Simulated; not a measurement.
Values are calculated unless marked as measured or tabulated.
All-electron atom: Pd4+ in [Kr] 4d6.

Level of theory: scalar-relativistic Kohn-Sham, BLYP, spin-polarised, spherical densities, finite nucleus; open shells are filled with parallel spins first (spin-orbit coupling, left out, can overturn this in heavy ions); Fermi nuclear charge, rms radius 4.5318 fm (a radial shooting solver on a logarithmic mesh with Libxc functionals).

Energy parts (eV):
total: -137208.621
kinetic: 142328.282
electron-nucleus: -329078.766
Hartree: 53423.067
exchange-correlation: -3881.203

Orbitals (lengths in bohr, moments of r in powers of bohr):
| orbital | occ. | eigenvalue (eV) | <1/r> |
|---|---|---|---|
| 1s up | 1 | -24228.85 | 48.24 |
| 1s down | 1 | -24228.85 | 48.24 |
| 2s up | 1 | -3589.120 | 10.94 |
| 2s down | 1 | -3588.292 | 10.94 |
| 2p up | 3 | -3224.369 | 10.58 |
| 2p down | 3 | -3223.738 | 10.58 |
| 3s up | 1 | -695.5146 | 3.827 |
| 3s down | 1 | -695.0908 | 3.827 |
| 3p up | 3 | -575.7066 | 3.646 |
| 3p down | 3 | -575.2244 | 3.646 |
| 3d up | 5 | -385.4452 | 3.420 |
| 3d down | 5 | -384.6986 | 3.420 |
| 4s up | 1 | -144.2908 | 1.476 |
| 4s down | 1 | -140.9061 | 1.481 |
| 4p up | 3 | -109.3756 | 1.336 |
| 4p down | 3 | -105.8974 | 1.339 |
| 4d up | 5 | -58.4799 | 1.057 |
| 4d down | 1 | -55.1512 | 1.048 |

The highest occupied level is 4d down at -55.151 eV. The spin density at the nucleus is -3.535 e/bohr^3 (1s -0.089, 2s -1.613, 3s 0.644, 4s -2.477). Summed over all electrons, <r^2> = 22.94 bohr^2, which gives a Langevin (diamagnetic) susceptibility term of -18.2 x 10^-6 cm^3/mol. The electron density at the nucleus is 1.361e+05 e/bohr^3 (large components only). For comparison, the ionisation energy in NIST's Atomic Spectra Database is 61 eV (theoretical). In exact Kohn-Sham theory the highest level is minus the ionisation energy, but local and semilocal functionals leave it too shallow, through self-interaction and a potential that decays too fast; potentials with the right tail come closer.

Run time: the run behind this needed 0.18 s on one thread (processor not recorded).
